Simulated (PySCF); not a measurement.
C₂H₇N₂, SMILES [NH]CCN, multiplicity 2. Geometry: PBE-D3(BJ)/def2-SVP. The isomer is the one that the SMILES or the coordinates give; other isomers of the formula were not compared. The values are those of a single conformer.

All values below come from PySCF with PBE-D3(BJ)/def2-SVP.

Harmonic wavenumbers (cm⁻¹): 138, 197, 224, 291, 465, 748, 816, 923, 976, 1070, 1085, 1099, 1151, 1253, 1277, 1328, 1362, 1364, 1442, 1583, 2835, 2860, 2936, 2977, 3261, 3402, 3483. Rotational constants (GHz): 28.22, 3.971, 3.690; symmetry number 1.

Task: Work out the zero-point energy and the ideal-gas rigid-rotor harmonic-oscillator thermochemistry at 298.15 K and 1 atm.

Result: ZPE = ½ Σ hcν = ½ × 40547 cm⁻¹ = 242.53 kJ/mol. H − E(el) = 259.95 kJ/mol. Entropy in J/(mol K): translation 159.62, rotation 101.12, vibration 42.76, spin 5.76, total 309.26. G − E(el) = 167.74 kJ/mol. Cp = 86.80 J/(mol K). Modes under 150 cm⁻¹ make the vibrational entropy uncertain.
